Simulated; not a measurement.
Values are calculated unless marked as measured or tabulated.
Species: the erbium ion Er2+. Configuration: [Xe] 4f12. Code: a radial shooting solver on a logarithmic mesh with Libxc functionals. Model: scalar-relativistic Kohn-Sham, SCAN, spin-unpolarised, spherical densities, finite nucleus; meta-GGA in the generalised Kohn-Sham scheme; Fermi nuclear charge, rms radius 5.2516 fm.

Normalised radial functions P(r) = r R(r), r in bohr:

r,5s
0.002142,0.0868
0.002903,0.1064
0.003934,0.1273
0.005332,0.1473
0.007226,0.1619
0.009793,0.1642
0.01327,0.1446
0.01799,0.0927
0.02438,0.0026
0.03304,-0.1163
0.04478,-0.2263
0.06068,-0.2570
0.08224,-0.1367
0.1106,0.1183
0.1499,0.3537
0.2031,0.2936
0.2752,-0.1333
0.373,-0.5333
0.5056,-0.3717
0.6852,0.3278
0.9286,0.9513
1.258,1.0071
1.706,0.6433
2.312,0.2579
3.133,0.0595
4.246,0.0068
5.754,0.0003
7.798,0.0000
10.57,0.0000

5s: eigenvalue -67.235 eV, 4 radial nodes at r = 0.0246, 0.0975, 0.254, 0.603 bohr, <r> = 1.25 bohr, 90 % of the charge inside 1.81 bohr.

Empty levels of this run are not shown, since the potential may be unsettled where no density lies.

Timing: the calculation behind this took 0.14 s of wall time on one thread (processor not recorded).
